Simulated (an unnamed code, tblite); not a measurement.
Removing an electron: (Me)2Ti(OSiH2)2O (C2H10O3Si2Ti). Total charge 0; singlet. Geometry: PBE-D4/def2-SVP. The unnamed code, gas phase; energy differences of separate SCF runs; the oxidised species was run as a doublet alone.

Cartesian coordinates in Å:
```
Ti -0.1097 0.5581 -0.4502
C 0.8952 2.3697 -0.3783
C -1.4729 0.6002 -2.0112
O -0.9418 0.2309 1.1160
Si -0.7717 -1.0191 2.2360
O 0.4019 -2.0753 1.6676
Si 1.3872 -2.1475 0.3115
O 1.0517 -0.8062 -0.6551
H 1.4516 2.5117 -1.3308
H 0.1447 3.1841 -0.2713
H 1.6098 2.4247 0.4695
H -2.2121 1.4099 -1.8233
H -2.0134 -0.3624 -2.1285
H -0.9230 0.8223 -2.9527
H -0.3236 -0.4506 3.5473
H -2.0710 -1.7536 2.3600
H 1.0773 -3.3984 -0.4518
H 2.8200 -2.0984 0.7453
```

The xTB rows come from tblite. Correlated methods freeze 20 core orbitals; core or outer-core shells of Ti are correlated, in sets that lack core-valence functions.

```
            level  −HOMO (eV)  vertical IE (eV)  −LUMO (eV)  HOMO–LUMO gap (eV)
         GFN1-xTB       11.03             13.40        9.02                2.00
         GFN2-xTB        9.52             12.25        7.25                2.27
 PBE-D4/def2-TZVP        6.27              8.82        2.77                3.50
PBE0-D4/def2-TZVP        7.71              9.41        1.61                6.10
 B2PLYP/def2-TZVP           –              9.51           –                   –
```

Relaxing the oxidised species (PBE-D4/def2-SVP) changes its energy by -0.29 eV at PBE-D4/def2-TZVP, so the adiabatic ionisation energy to this nearest minimum is 8.53 eV. At PBE0-D4/def2-TZVP it is 8.88 eV.   Raw xTB energy differences between charge states are shifted by several eV; the methods need an empirical correction for them.

Time and hardware: timed runs behind this (inputs of 18 atoms) on AMD EPYC 7R13. Of these: PBE0-D4/def2-TZVP single point in the unnamed code (2 runs), 9 to 10 s each on one NVIDIA H100 GPU, with 2 threads. The hosts and some GPUs were shared, so the times are rough. The unnamed code was a development build.
